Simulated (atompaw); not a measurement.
Cutoff test, As, PAW (atompaw)

atompaw 4.2.0.5 input, output lines left out:

```
As 33
GGA-PBE scalarrelativistic loggrid 1500 logderivrange -12 5 426
4 4 3 0 0 0
4 1 3
0 0 0
c
c
c
v
c
v
v
v
2
1.60 1.55 1.20 1.30
y
3
n
n
y
-2.65
n
custom rrkj vanderbiltortho gaussian
3 -0.5 troulliermartins
1.60
1.60
0.85
1.60
1.35
1.35
```

The pseudo-atom Hamiltonian at the reference potential is diagonalised in spherical Bessel functions j_l(qr) that vanish at 20 bohr, with q² up to the cutoff. All-electron valence levels (Ry): 4s -1.0653, 3p -9.8251, 4p -0.3818, 3d -2.9874.

Task: How do the lowest levels (Ry) of each channel move with the cutoff, and are there ghosts?

Result:

```csv
cutoff (Ry),s #1,s #2,s #3,p #1,p #2,p #3,d #1,d #2,f #1,f #2,Σ f·Δε (mRy)
8,-1.0515,-0.0335,0.0685,-0.3803,0.0258,0.1185,0.0517,0.1066,0.1125,0.2382,87092.1
15,-1.0643,-0.0346,0.0678,-0.3811,0.0258,0.1184,-0.6385,0.0634,0.1125,0.2382,80156.3
21,-1.0652,-0.0347,0.0677,-0.3817,0.0257,0.1184,-1.8627,0.0617,0.1125,0.2382,67908.0
35,-1.5560,-1.0652,-0.0347,-4.9863,-0.3818,0.0257,-2.8337,0.0609,0.1125,0.2382,30570.3
45,-3.6691,-1.0653,-0.0347,-8.0224,-0.3818,0.0257,-2.9627,0.0607,0.1125,0.2382,11062.6
60,-4.7703,-1.0654,-0.0347,-9.3195,-0.3819,0.0257,-2.9864,0.0606,0.1125,0.2382,3043.3
90,-5.0145,-1.0654,-0.0347,-9.7964,-0.3819,0.0257,-2.9872,0.0606,0.1125,0.2382,173.9
110,-5.0203,-1.0654,-0.0347,-9.8221,-0.3819,0.0257,-2.9873,0.0606,0.1125,0.2382,18.4
160,-5.0231,-1.0654,-0.0347,-9.8239,-0.3819,0.0257,-2.9874,0.0606,0.1125,0.2382,6.9
200,-5.0246,-1.0654,-0.0347,-9.8248,-0.3819,0.0257,-2.9874,0.0606,0.1125,0.2382,1.4
300,-5.0247,-1.0654,-0.0347,-9.8249,-0.3819,0.0257,-2.9874,0.0606,0.1125,0.2382,0.3
400,-5.0247,-1.0654,-0.0347,-9.8250,-0.3819,0.0257,-2.9874,0.0606,0.1125,0.2382,0.0
```

Result: ghost state, extra bound levels that the all-electron valence spectrum of the same l lacks: s at -68.4 eV (a true bound ghost makes a file unfit for plane-wave use); 10 mRy is reached at 160 Ry and 1 mRy at 230 Ry.

Run time: the atompaw run behind this needed 5.4 s of wall time on one thread (processor not recorded).
